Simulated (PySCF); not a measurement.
Species: DMI[e], C5H10N2O.
SMILES with atom numbers: `[CH3:1][N:2]1[CH2:3][CH2:4][N:5]([CH3:6])[C:7]1=[O:8]` (hydrogens: H9, H10, H11 on C1; H12, H13 on C3; H14, H15 on C4; H16, H17, H18 on C6)

The same species was optimised twice, with GFN2-xTB and with PBE0-D3(BJ)/def2-SVP (PySCF), and the same property calculations (PySCF, gas phase) were run on both structures.

```tsv
coordinate	GFN2-xTB	PBE0-D3(BJ)/def2-SVP	change
N2–C7 (Å)	1.371	1.381	+0.010
N5–C7 (Å)	1.371	1.381	+0.010
N5–C6 (Å)	1.435	1.431	-0.004
C1–N2 (Å)	1.435	1.431	-0.004
N2–C3 (Å)	1.443	1.440	-0.003
C4–N5 (Å)	1.443	1.440	-0.003
C3–C4 (Å)	1.534	1.531	-0.003
C7=O8 (Å)	1.210	1.212	+0.002
C4–N5–C6 (°)	121.3	122.7	+1.4
C1–N2–C3 (°)	121.4	122.6	+1.2
C6–N5–C7 (°)	122.4	121.3	-1.1
C1–N2–C7 (°)	122.3	121.3	-1.0
C3–N2–C7 (°)	111.7	111.0	-0.7
C4–N5–C7 (°)	111.6	111.0	-0.6
N2–C7–N5 (°)	107.6	107.1	-0.5
C3–C4–N5 (°)	102.6	102.2	-0.4
```

Rotational constants: A = 3391, B = 2022, C = 1313 MHz (GFN2-xTB) against A = 3375, B = 2025, C = 1314 MHz (PBE0-D3(BJ)/def2-SVP). Point groups within 0.08 Å: C2 and C2.

On the GFN2-xTB structure: HOMO (eV) -6.46 [PBE0/pcSseg-1]; LUMO (eV) 1.19 [PBE0/pcSseg-1]; dipole (D) 4.09 [PBE0/pcSseg-1]; GIAO shielding of C1/C6 (mean) (ppm) 154.5 [PBE0/pcSseg-1]; GIAO shielding of N2/N5 (mean) (ppm) 176.9 [PBE0/pcSseg-1]; GIAO shielding of C3/C4 (mean) (ppm) 139.5 [PBE0/pcSseg-1]; GIAO shielding of C7 (ppm) 25.3 [PBE0/pcSseg-1]; GIAO shielding of O8 (ppm) 62.0 [PBE0/pcSseg-1].

Q: What do these properties become on the PBE0-D3(BJ)/def2-SVP structure?

A: 
| property | level | on GFN2-xTB | on PBE0-D3(BJ)/def2-SVP | change |
| --- | --- | --- | --- | --- |
| HOMO (eV) | PBE0/pcSseg-1 | -6.46 | -6.50 | -0.04 |
| LUMO (eV) | PBE0/pcSseg-1 | 1.19 | 1.22 | +0.03 |
| dipole (D) | PBE0/pcSseg-1 | 4.09 | 3.97 | -0.12 |
| energy, GFN2-xTB geometry as zero (kcal/mol) | PBE0/pcSseg-1 | 0.0 | -0.4 | -0.4 |
| GIAO shielding of C1/C6 (mean) (ppm) | PBE0/pcSseg-1 | 154.5 | 153.5 | -1.0 |
| GIAO shielding of N2/N5 (mean) (ppm) | PBE0/pcSseg-1 | 176.9 | 173.7 | -3.2 |
| GIAO shielding of C3/C4 (mean) (ppm) | PBE0/pcSseg-1 | 139.5 | 138.2 | -1.3 |
| GIAO shielding of C7 (ppm) | PBE0/pcSseg-1 | 25.3 | 23.5 | -1.8 |
| GIAO shielding of O8 (ppm) | PBE0/pcSseg-1 | 62.0 | 54.1 | -7.9 |

The heavy atoms differ by 0.029 Å rms after alignment. Among bonds between heavy atoms N2–C7 and N5–C7 change most and about equally (+0.010 Å). Changes are differences of the printed values. Neither structure is proved a minimum here.

Wall time of the runs with 18 atoms in the input: PBE0/pcSseg-1 NMR shielding (2 runs), 21 to 33 s each; PBE0-D3(BJ)/def2-SVP geometry optimisation, 54 s. They ran on one thread of Arm Neoverse V2 (where recorded). This isn't a like-for-like benchmark. Some hosts were shared with other jobs.
